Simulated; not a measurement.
CH7HfNO3, SMILES `C[O][Hf]([NH2])([OH])[OH]` from Hartree–Fock to CCSD(T)

| atom | x (Å) | y (Å) | z (Å) |
| --- | --- | --- | --- |
| C1 | 2.362 | 0.411 | 0.323 |
| O2 | 0.997 | 0.226 | 0.460 |
| Hf3 | -0.876 | -0.121 | 0.169 |
| N4 | -1.248 | -0.401 | -1.822 |
| O5 | -1.350 | -1.772 | 1.064 |
| O6 | -1.887 | 1.436 | 0.722 |
| H7 | 2.662 | 1.391 | 0.714 |
| H8 | 2.916 | -0.357 | 0.875 |
| H9 | 2.666 | 0.358 | -0.730 |
| H10 | -1.244 | -1.289 | -2.302 |
| H11 | -1.498 | 0.322 | -2.482 |
| H12 | -1.421 | -2.411 | 1.764 |
| H13 | -2.077 | 2.208 | 1.245 |

Total charge 0; spin multiplicity 1. Correlated methods include outer-core shells of Hf, which these sets cover unevenly. Hf takes the def2 core potential. The structure was optimised at the PBE0-D4/def2-TZVP level. It is one conformer, not always the lowest. Frozen core, restricted reference.

```json
{"basis": "def2-SVP", "HF (Eh)": "-368.43567", "MP2 corr.": "-1.10553", "CCSD corr.": "-1.13788", "(T)": "-0.03078", "CCSD(T) total": "-369.60433"}
{"basis": "def2-TZVPP", "HF (Eh)": "?", "MP2 corr.": "?", "CCSD corr.": "?", "(T)": "?", "CCSD(T) total": "?"}
{"basis": "def2-QZVPP", "HF (Eh)": "-368.86663", "MP2 corr.": "-1.57373", "CCSD corr.": "–", "(T)": "–", "CCSD(T) total": "–"}
```

Question: Fill in the withheld values. (An estimate is asked.)

Answer: Computed: def2-TZVPP HF (Eh): -368.85011; def2-TZVPP MP2 corr.: -1.43889; def2-TZVPP CCSD corr.: -1.45492; def2-TZVPP (T): -0.05613; def2-TZVPP CCSD(T) total: -370.36116.

Wall times of runs on this molecule (13 atoms): PBE0-D4/def2-SVP single point, 1.8 s; PBE0-D4/def2-TZVPP single point, 2 s; PBE0-D4/def2-QZVPP single point, 2.9 s; MP2/def2-QZVPP single point, 3.8 s; PBE0-D4/def2-TZVP relaxation, 59 s; PBE0-D4/def2-TZVP vibrational analysis, 2.5 min. They ran on one NVIDIA H100 GPU, with 2 threads (processor not recorded). Some GPUs were shared with other jobs. The program was a development build.
